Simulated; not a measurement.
Mt, configuration [Rn] 5f14 6d7 7s2 (a chosen configuration; the ground configuration is not known). All-electron calculation, Dirac Kohn-Sham, PW91, spin-unpolarised, spherical densities, finite nucleus; open shells are shared between the two j in proportion to 2j + 1; Fermi nuclear charge, rms radius 6.02 fm (estimated from 0.836 A^(1/3) + 0.57 fm). Program: a radial shooting solver on a logarithmic mesh with Libxc functionals.

Normalised radial functions P(r) = r R(r) (large component), r in bohr:

```
   r/bohr * 6p1/2, o 6d5/2, + 7p1/2 (the largest magnitude, 1.16, reaches the edge; | marks zero, & curves that meet)
0.0006412                             &*
0.0007524                             &*
 0.000883                             &*
 0.001036                             &*
 0.001226                             &*
 0.001438                             &*
 0.001688                             &*
 0.001981                             &*
 0.002343                             & *
  0.00275                             & *
 0.003227                             o+*
 0.003817                             o+*
  0.00448                             o+ *
 0.005257                             o+ *
 0.006169                             o+  *
 0.007298                             o+  *
 0.008564                             o+  *
  0.01005                             o+   *
  0.01179                             o+   *
  0.01395                             o+    *
  0.01637                             o+    *
  0.01921                             |&    *
  0.02255                             |&   *
  0.02667                             |&  *
   0.0313                             |+&
  0.03673                             & o
  0.04345                           *+|  o
  0.05099                        *   +|   o
  0.05983                      *    + |   o
  0.07021                     *     + |   o
  0.08306                      *    + |   o
  0.09747                        *   +|  o
   0.1144                             &o
   0.1342                            o|+   *
   0.1588                          o  | +      *
   0.1863                        o    |  +       *
   0.2187                       o     | +     *
   0.2587                         o   +*
   0.3035                      *    +o|
   0.3562               *          +  |  o
    0.418              *          +   |     o
   0.4945                    *      + |       o
   0.5803                             |&      o
    0.681                             |   &        *
   0.7991                            o|     +               *
   0.9453                     o       |     +                    *
    1.109                o            |   +                     *
    1.302            o                +                    *
    1.528           o             +   |              *
    1.807            o        +       |        *
    2.121             o    +          |    *
    2.489                &            | *
    2.944                +  o         |*
    3.455                +     o      *
    4.054                  +     o    *
    4.758                    +     o  *
    5.628                      +    o *
    6.605                        +   o*
    7.751                          +  &
    9.096                           + &
    10.76                            +&
    12.63                             &
```

6p1/2: eigenvalue -77.274 eV, 4 radial nodes at r = 0.0379, 0.115, 0.264, 0.573 bohr, <r> = 1.08 bohr, 90 % of the charge inside 1.54 bohr. 6d5/2: eigenvalue -5.180 eV, 3 radial nodes at r = 0.126, 0.321, 0.768 bohr, <r> = 2.07 bohr, 90 % of the charge inside 3.23 bohr. 7p1/2 (empty): eigenvalue -2.582 eV, 5 radial nodes at r = 0.0378, 0.115, 0.263, 0.558, 1.30 bohr, <r> = 3.66 bohr, 90 % of the charge inside 5.70 bohr.

Time and hardware: the run behind this took 0.32 s of wall time on one thread (processor not recorded).
